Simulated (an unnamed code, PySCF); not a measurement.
Energy difference R1 + R2 → P1, each structure at its B3LYP-D3(BJ)/def2-SVP stationary point, reached from a drawn start (curvature not checked).
R1: C2H4 (SMILES C=C), charge 0, multiplicity 1.
R2: CrH2O4 (SMILES [O]=[Cr](=[O])([OH])[OH]), charge 0, multiplicity 1.
P1, C2H6CrO4 (SMILES CC[O][Cr](=[O])(=[O])[OH]) (charge 0, multiplicity 1):
```csv
atom,x (Å),y (Å),z (Å)
Cr,0.3638,-0.0243,1.7130
O,-0.2442,0.2193,3.1178
O,1.7348,0.6823,1.5455
O,-0.7201,0.6114,0.5300
O,0.6074,-1.7319,1.4244
H,-0.0088,-2.3161,1.8951
C,-0.2375,-0.1976,-1.7134
C,-0.3479,1.0026,-0.7866
H,0.0232,0.1371,-2.7298
H,-1.1930,-0.7418,-1.7603
H,0.5404,-0.8941,-1.3650
H,0.6100,1.5518,-0.7374
H,-1.1283,1.7011,-1.1334
```

P less R. No zero-point or thermal terms; no spin–orbit coupling. One arrangement of each flexible species, with no search for the lowest.

Frozen-core correlation throughout.

Codes used: the unnamed code with Gaussian orbitals; PySCF for M06-2X and the D3/D4 terms. All values are computed, each at the level named.

```json
[
 {"level": "HF/def2-QZVPP", "reaction energy (kcal/mol)": "-14.68"},
 {"level": "SVWN5/def2-TZVPP", "reaction energy (kcal/mol)": "-31.96"},
 {"level": "r2SCAN/def2-TZVPP", "reaction energy (kcal/mol)": "-23.36"},
 {"level": "B3LYP/def2-TZVPP", "reaction energy (kcal/mol)": "-17.22"},
 {"level": "PBE0-D3(BJ)/def2-TZVPP", "reaction energy (kcal/mol)": "-24.98"},
 {"level": "M06-2X/def2-TZVPP", "reaction energy (kcal/mol)": "-22.25"},
 {"level": "wB97X-V/def2-TZVPP", "reaction energy (kcal/mol)": "-24.00"},
 {"level": "MP2/def2-TZVPP", "reaction energy (kcal/mol)": "[?]"},
 {"level": "CCSD(T)/def2-SVP", "reaction energy (kcal/mol)": "[?]"}
]
```

Problem. Fill in the missing entries.

Solution. 
- MP2/def2-TZVPP, reaction energy (kcal/mol): -23.49
- CCSD(T)/def2-SVP, reaction energy (kcal/mol): -25.44
